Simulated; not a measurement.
The rhenium ion Re+, 74 electrons, occupied as [Xe] 4f14 5d3 6s1 6d2 (not the ground configuration). Method: scalar-relativistic Kohn-Sham, PBE, spin-polarised, spherical densities, finite nucleus; open shells are filled with parallel spins first (spin-orbit coupling, left out, can overturn this in heavy ions); Fermi nuclear charge, rms radius 5.3698 fm; computed with a radial shooting solver on a logarithmic mesh with Libxc functionals.

Normalised radial functions P(r) = r R(r), r in bohr:

| r | 4f up | 5d up | 6d up |
|---|---|---|---|
| 0.001082 | 0.0000 | 0.0000 | 0.0000 |
| 0.001749 | 0.0000 | 0.0000 | 0.0000 |
| 0.002827 | 0.0000 | 0.0001 | 0.0000 |
| 0.004568 | 0.0000 | 0.0004 | 0.0001 |
| 0.007383 | 0.0000 | 0.0013 | 0.0004 |
| 0.01193 | 0.0002 | 0.0045 | 0.0014 |
| 0.01928 | 0.0010 | 0.0150 | 0.0048 |
| 0.03116 | 0.0054 | 0.0454 | 0.0146 |
| 0.05036 | 0.0262 | 0.1162 | 0.0374 |
| 0.08138 | 0.1076 | 0.2238 | 0.0719 |
| 0.1326 | 0.3562 | 0.2459 | 0.0788 |
| 0.2143 | 0.8343 | -0.0284 | -0.0099 |
| 0.3463 | 1.2866 | -0.3832 | -0.1228 |
| 0.5596 | 1.2152 | -0.1319 | -0.0363 |
| 0.9043 | 0.6951 | 0.5780 | 0.1888 |
| 1.461 | 0.2294 | 0.8530 | 0.2040 |
| 2.362 | 0.0356 | 0.5002 | -0.1218 |
| 3.817 | 0.0017 | 0.1178 | -0.4725 |
| 6.168 | 0.0000 | 0.0080 | -0.4019 |
| 9.968 | 0.0000 | 0.0001 | -0.0970 |
| 16.11 | 0.0000 | 0.0000 | -0.0044 |

4f up: eigenvalue -63.990 eV, 0 radial nodes, <r> = 0.581 bohr, 90 % of the charge inside 0.956 bohr. 5d up: eigenvalue -25.022 eV, 2 radial nodes at r = 0.207, 0.616 bohr, <r> = 1.66 bohr, 90 % of the charge inside 2.50 bohr. 6d up: eigenvalue -5.428 eV, 3 radial nodes at r = 0.207, 0.606, 2.05 bohr, <r> = 5.06 bohr, 90 % of the charge inside 7.31 bohr.

Run time: the run behind this took 0.42 s of wall time on one thread (processor not recorded).
